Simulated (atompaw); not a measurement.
Cutoff test, actinium, PAW (atompaw)

```
Element                 : actinium
Generator               : atompaw 4.2.0.5
Type                    : PAW
Functional              : PBE
Relativity              : scalar-relativistic
Frozen core             : [Xe] 4f14 5d10
Valence charge          : 11
Reference configuration : 5f0 6s2 6p6 6d1 7s1 7p0 (charge +1)
Partial waves           : 6s (bound): rc 2.65 bohr; 7s (bound): rc 2.40 bohr; 6p (bound): rc 2.60 bohr; 7p (bound, empty): rc 3.00 bohr; 6d (bound): rc 3.00 bohr; 6d channel at -0.2 Ry: rc 3.00 bohr; 5f (bound, empty): rc 1.95 bohr; 5f channel at 1.05 Ry: rc 1.95 bohr
Local potential         : troulliermartins scheme with l = 4 at 0 Ry, radius 2.25 bohr
Core correction         : smooth core density matched at 3.00 bohr
Augmentation charge     : besselshape compensation charge, radius 2.70 bohr; PAW radius 3.00 bohr; waves and projectors: custom polynom2 7 10 vanderbiltortho
```

The pseudo-atom Hamiltonian at the reference potential is diagonalised in spherical Bessel functions j_l(qr) that vanish at 20 bohr, with q² up to the cutoff. All-electron valence levels (Ry): 6s -3.4082, 7s -0.6374, 6p -1.9017, 7p -0.3779, 6d -0.5474, 5f -0.4113.

**Question.** How do the lowest levels (Ry) of each channel move with the cutoff, and are there ghosts?

**Answer.**

| cutoff (Ry) | s #1 | s #2 | s #3 | s #4 | p #1 | p #2 | p #3 | d #1 | d #2 | f #1 | f #2 | Σ f·Δε (mRy) |
| --- | --- | --- | --- | --- | --- | --- | --- | --- | --- | --- | --- | --- |
| 8 | -4.9100 | -3.3942 | -0.6238 | -0.1971 | -1.8543 | -0.3753 | -0.1239 | -0.5376 | -0.1480 | -0.1033 | -0.0103 | 335.9 |
| 15 | -6.3217 | -3.4018 | -0.6368 | -0.2020 | -1.8972 | -0.3774 | -0.1244 | -0.5463 | -0.1497 | -0.2729 | -0.0763 | 41.6 |
| 25 | -6.4630 | -3.4068 | -0.6372 | -0.2021 | -1.9005 | -0.3777 | -0.1247 | -0.5471 | -0.1498 | -0.4097 | -0.0833 | 10.4 |
| 40 | -6.4656 | -3.4078 | -0.6374 | -0.2021 | -1.9014 | -0.3778 | -0.1247 | -0.5473 | -0.1499 | -0.4105 | -0.0834 | 2.9 |
| 55 | -6.4666 | -3.4080 | -0.6374 | -0.2021 | -1.9016 | -0.3779 | -0.1248 | -0.5474 | -0.1499 | -0.4106 | -0.0834 | 1.2 |
| 80 | -6.4675 | -3.4081 | -0.6374 | -0.2021 | -1.9017 | -0.3779 | -0.1248 | -0.5474 | -0.1499 | -0.4108 | -0.0834 | 0.3 |
| 400 | -6.4679 | -3.4082 | -0.6374 | -0.2021 | -1.9017 | -0.3779 | -0.1248 | -0.5474 | -0.1499 | -0.4113 | -0.0834 | 0.0 |

Result: ghost state, extra bound levels that the all-electron valence spectrum of the same l lacks: s at -88.0 eV (a true bound ghost makes a file unfit for plane-wave use); 10 mRy is reached at 30 Ry and 1 mRy at 60 Ry.

Timing: the atompaw run behind this needed 27 s (wall time) on one thread (processor not recorded).
